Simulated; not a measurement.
Results of a calculation; reference values are marked as such.
All-electron atom: Bi4+ in [Xe] 4f14 5d10 6s1. Level of theory: scalar-relativistic Kohn-Sham, LDA (Slater exchange, VWN5 correlation), spin-polarised, spherical densities, finite nucleus; open shells are filled with parallel spins first (spin-orbit coupling, left out, can overturn this in heavy ions); Fermi nuclear charge, rms radius 5.5211 fm (a radial shooting solver on a logarithmic mesh with Libxc functionals).

Normalised radial functions P(r) = r R(r), r in bohr:

```
   r/bohr * 5p up, o 6s up (the largest magnitude, 1.21, reaches the edge; | marks zero, & curves that meet)
 0.001941                             *o
 0.002609                             * o
  0.00348                             |*o
 0.004679                             |*o
 0.006291                             |*o
 0.008391                             | &
  0.01128                             | o*
  0.01505                             |o  *
  0.02023                             o     *
  0.02698                           o |      *
  0.03628                          o  |      *
  0.04877                          o  |     *
  0.06505                            o|*
  0.08746                       *     | o
   0.1166                   *         |    o
   0.1568                     *       |  o
   0.2092                           o |  *
   0.2812                      o      |             *
   0.3781                         o   |           *
   0.5043                         *   |    o
    0.678       *                     |         o
   0.9043  *                          |  o
    1.216          *        o         |
    1.622          o          *       |
     2.18            o              * |
    2.931                    o        *
    3.909                          o  *
    5.256                             &
```

5p up: eigenvalue -137.13 eV, 3 radial nodes at r = 0.0683, 0.197, 0.476 bohr, <r> = 0.946 bohr, 90 % of the charge inside 1.36 bohr. 6s up: eigenvalue -51.878 eV, 5 radial nodes at r = 0.0183, 0.0740, 0.191, 0.427, 0.979 bohr, <r> = 1.94 bohr, 90 % of the charge inside 2.75 bohr.

Time and hardware: the run behind this took 0.28 s (wall time) on one thread (processor not recorded).
